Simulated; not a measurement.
Reactions of BFH$_{4}$SiZn (`[F][Zn][BH][SiH3]`).

Calculated with an electronic-structure code (gas phase, PBE0-D4/def2-TZVP geometries, no zero-point term in ΔE). CBS: MP2 limit from def2 TZ/QZ plus the TZ coupled-cluster correction, frozen cores. This one scheme is used for every species. Functionals use def2-TZVPP. def2 core potentials past Kr. For Ga, Se, Sn outer-core shells are correlated without core-valence functions, which leaves a few kJ/mol of doubt a bond. Scalar relativity is left out up to krypton. Each species was taken in one conformer, which may not be the lowest.

```json
{"reaction": "`[F][Zn][BH][SiH3]` + `BO` → `BOB[SiH3]` + `[F][ZnH]`", "CCSD/CBS(def2) (kcal/mol)": "-25.4", "B2PLYP (kcal/mol)": "-26.1", "PBE0-D4 (kcal/mol)": "-23.9", "HF/CBS(def2) (kcal/mol)": "-31.2", "CCSD(T)/CBS(def2) (kcal/mol)": "-24.9"}
{"reaction": "`[F][Zn][BH][SiH3]` + `FCS` → `FB[SiH3]` + `[F][Zn][CH2]S`", "CCSD/CBS(def2) (kcal/mol)": "-47.7", "B2PLYP (kcal/mol)": "-47.6", "PBE0-D4 (kcal/mol)": "-45.2", "HF/CBS(def2) (kcal/mol)": "-47.2", "CCSD(T)/CBS(def2) (kcal/mol)": "-47.8"}
{"reaction": "`[F][Zn][BH][SiH3]` + `FC[SiH2][SiH3]` → `[SiH3]B[SiH2][SiH3]` + `F[CH2][Zn][F]`", "CCSD/CBS(def2) (kcal/mol)": "4.2", "B2PLYP (kcal/mol)": "4.2", "PBE0-D4 (kcal/mol)": "2.5", "HF/CBS(def2) (kcal/mol)": "6.9", "CCSD(T)/CBS(def2) (kcal/mol)": "3.6"}
{"reaction": "`[F][Zn][BH][SiH3]` + `C[CH2][SnH3]` → `[SiH3]B[CH2][SnH3]` + `[CH3][Zn][F]`", "CCSD/CBS(def2) (kcal/mol)": "-20.6", "B2PLYP (kcal/mol)": "-20.4", "PBE0-D4 (kcal/mol)": "-20.9", "HF/CBS(def2) (kcal/mol)": "-15.5", "CCSD(T)/CBS(def2) (kcal/mol)": "-21.8"}
{"reaction": "`[F][Zn][BH][SiH3]` + `O[BH][GaH2]` → `[F][Zn][GaH2]` + `OBB[SiH3]`", "CCSD/CBS(def2) (kcal/mol)": "-16.7", "B2PLYP (kcal/mol)": "-16.7", "PBE0-D4 (kcal/mol)": "-17.0", "HF/CBS(def2) (kcal/mol)": "-20.4", "CCSD(T)/CBS(def2) (kcal/mol)": "-16.0"}
{"reaction": "`[F][Zn][BH][SiH3]` + `CC(C)O[SiH3]` → `CC(C)[O][Zn][F]` + `[SiH3]B[SiH3]`", "CCSD/CBS(def2) (kcal/mol)": "18.9", "B2PLYP (kcal/mol)": "19.9", "PBE0-D4 (kcal/mol)": "18.4", "HF/CBS(def2) (kcal/mol)": "20.6", "CCSD(T)/CBS(def2) (kcal/mol)": "18.4"}
{"reaction": "`[F][Zn][BH][SiH3]` + `B[Se]C` → `C[Se]B[SiH3]` + `[BH2][Zn][F]`", "CCSD/CBS(def2) (kcal/mol)": "-0.1", "B2PLYP (kcal/mol)": "-0.2", "PBE0-D4 (kcal/mol)": "-0.1", "HF/CBS(def2) (kcal/mol)": "0.4", "CCSD(T)/CBS(def2) (kcal/mol)": "-0.3"}
{"reaction": "`[F][Zn][BH][SiH3]` + `NC(O)O` → `NC(O)O[SiH3]` + `[BH2][Zn][F]`", "CCSD/CBS(def2) (kcal/mol)": "-22.1", "B2PLYP (kcal/mol)": "-22.6", "PBE0-D4 (kcal/mol)": "-18.0", "HF/CBS(def2) (kcal/mol)": "-27.3", "CCSD(T)/CBS(def2) (kcal/mol)": "-21.5"}
{"reaction": "`[F][Zn][BH][SiH3]` + `C=[CH][AlH2]` → `[F][ZnH]` + `[AlH2]/[CH]=C/B[SiH3]`", "CCSD/CBS(def2) (kcal/mol)": "-4.7", "B2PLYP (kcal/mol)": "-5.7", "PBE0-D4 (kcal/mol)": "-5.6", "HF/CBS(def2) (kcal/mol)": "-6.5", "CCSD(T)/CBS(def2) (kcal/mol)": "-5.0"}
{"reaction": "`[F][Zn][BH][SiH3]` + `[SiH3][SiH3]` → `[SiH3]B[SiH2][SiH3]` + `[F][ZnH]`", "CCSD/CBS(def2) (kcal/mol)": "0.9", "B2PLYP (kcal/mol)": "1.1", "PBE0-D4 (kcal/mol)": "-1.5", "HF/CBS(def2) (kcal/mol)": "2.3", "CCSD(T)/CBS(def2) (kcal/mol)": "0.3"}
```

Largest T1 diagnostic: 0.018, for `[F][ZnH]`.

Wall times of runs on species here (3 to 15 atoms): PBE0-D4/def2-TZVPP single point (27 runs), 0.65 to 11 s each on 2 to 4 threads, plus one NVIDIA H100 GPU for one of the runs; PBE0-D4/def2-TZVP relaxation (27 runs), 3.9 s to 3 min each on 2 to 4 threads, plus one NVIDIA H100 GPU for one of the runs; CCSD(T)/def2-TZVPP single point (19 runs), 2.5 s to 17 min each on 2 to 4 threads, plus one NVIDIA H100 GPU for one of the runs; PBE0-D4/def2-TZVP vibrational analysis (22 runs), 9.5 s to 4.1 min each on 2 to 4 threads. They ran on various AMD EPYC, Arm Neoverse and Intel Xeon processors (where recorded). Some hosts and some GPUs were shared, so the times are rough. The program was a development build.
